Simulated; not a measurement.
A set of 12 reactions (ligand exchange), with CCSD(T)/CBS values in kJ/mol:

```json
{"reaction": "`[SH][GeH2][CH](Cl)Cl` + H₂S → `[SH][GeH2][SH]` + `ClCCl`", "ΔE": "-60.1"}
{"reaction": "`F[Si](F)(F)B(Cl)Cl` + H₂Se → `ClB(Cl)[SeH]` + `F[SiH](F)F`", "ΔE": "-91.9"}
{"reaction": "`[NH2][Ge][F]` + H₂S → `[F][Ge][SH]` + NH₃", "ΔE": "-22.7"}
{"reaction": "`C[B]([GeH3])[AlH][F]` + `NC=O` → `O=C[NH][GeH3]` + `C[BH][AlH][F]`", "ΔE": "-13.6"}
{"reaction": "`F[SiH2]N([SiH3])[SiH3]` + `[SiH3][NH][GeH3]` → `[SiH3][N]([SiH3])[GeH3]` + `F[SiH2]N[SiH3]`", "ΔE": "-7.0"}
{"reaction": "`O[SiH](O)[SiH2][SiH3]` + `NCN` → `NCN[SiH3]` + `O[SiH](O)[SiH3]`", "ΔE": "-35.1"}
{"reaction": "`CB(O)[SiH3]` + HCl → `OB([SiH3])Cl` + CH₄", "ΔE": "-98.8"}
{"reaction": "`[CH3][Zn][CH2]S` + H–F → `[CH3][Zn][F]` + CH₃SH", "ΔE": "-105.2"}
{"reaction": "`C[B]([GeH3])[AlH][F]` + `N=C=O` → `O=C=[N][GeH3]` + `C[BH][AlH][F]`", "ΔE": "-37.7"}
{"reaction": "`C#[C][Ga]([F])[F]` + H₂Se → `[F][Ga]([F])[SeH]` + `C#C`", "ΔE": "-67.1"}
{"reaction": "`CB(O)C=[Se]` + H–F → `CB(O)F` + `C=[Se]`", "ΔE": "-117.7"}
{"reaction": "`[GeH3]/[CH]=C1\\CS1` + `C=C[SiH2]S` → `C=C[SiH2][S][GeH3]` + `C=C1CS1`", "ΔE": "-54.8"}
```

Isolated molecules relaxed with PBE0-D4/def2-TZVP; ΔE leaves out vibrations. CBS: MP2 limit from def2 TZ/QZ plus the TZ coupled-cluster correction, frozen cores. This one scheme is used for every species. DFT in def2-TZVPP. B3LYP here is the variant with VWN-RPA as its local correlation; programs differ in this. For Ga, Ge, Se outer-core shells are correlated without core-valence functions, which leaves a few kJ/mol of doubt a bond. Scalar relativity is left out up to krypton. Each species was taken in one conformer, which may not be the lowest.

Task: Give the mean, mean absolute and largest difference (level minus CCSD(T)/CBS, kJ/mol) for: PBE-D4, B3LYP-D4, ωB97X-V, ωB97M-V, B2PLYP, PBE, PBE0, HF/def2-TZVPP, SCS-MP2/def2-TZVPP, CCSD/def2-TZVPP, CCSD(T)/def2-TZVPP, MP2/def2-QZVPP, HF/CBS(def2), MP2/CBS(def2). (An estimate is asked.)

Result: Computed: 
```
             level   mean  mean absolute  largest
            PBE-D4    3.8            7.8     18.2
          B3LYP-D4   -2.0            4.2     10.7
           ωB97X-V   -1.7            4.5    -11.3
           ωB97M-V   -1.8            3.2    -10.5
            B2PLYP   -4.0            5.0    -13.2
               PBE    2.2            7.4     17.3
              PBE0    0.1            5.5    -14.6
     HF/def2-TZVPP  -13.4           15.7    -40.1
SCS-MP2/def2-TZVPP   -3.6            6.2    -16.4
   CCSD/def2-TZVPP   -1.0            4.4    -10.7
CCSD(T)/def2-TZVPP    0.4            2.6      5.7
    MP2/def2-QZVPP   -2.3            4.1    -12.6
      HF/CBS(def2)  -14.2           16.7    -40.4
     MP2/CBS(def2)   -2.2            4.3    -13.5
```

The largest T1 diagnostic in the set is 0.018, for `N=C=O` (customary mark 0.02).

CCSD(T)/CBS is a level of theory with its own doubt, and the functionals carry their triple-zeta basis error, so these figures describe this set and don't rank the functionals.

Wall times of runs on species here (2 to 13 atoms): PBE-D4/def2-TZVPP single point (43 runs), 0.2 to 3.9 s each on 2 to 4 threads, plus one NVIDIA H100 GPU for one of the runs; B3LYP-D4/def2-TZVPP single point (43 runs), 0.25 to 9 s each on 2 to 4 threads, plus one NVIDIA H100 GPU for one of the runs; wB97X-V/def2-TZVPP single point (43 runs), 0.4 to 14 s each on 2 to 4 threads, plus one NVIDIA H100 GPU for one of the runs; CCSD(T)/def2-QZVPP single point (16 runs), 0.75 s to 1.9 min each on 2 to 4 threads, plus one NVIDIA H100 GPU for 4 of the runs; MP2/def2-QZVPP single point (24 runs), 6.5 to 63 s each on 2 to 4 threads, plus one NVIDIA H100 GPU for one of the runs; PBE0-D4/def2-TZVP vibrational analysis (38 runs), 1.2 s to 4.2 min each on 2 to 4 threads, plus one NVIDIA H100 GPU for 3 of the runs. They ran on various AMD EPYC, Arm Neoverse and Intel Xeon processors (where recorded). Some hosts and some GPUs were shared with other jobs. The program was a development build.
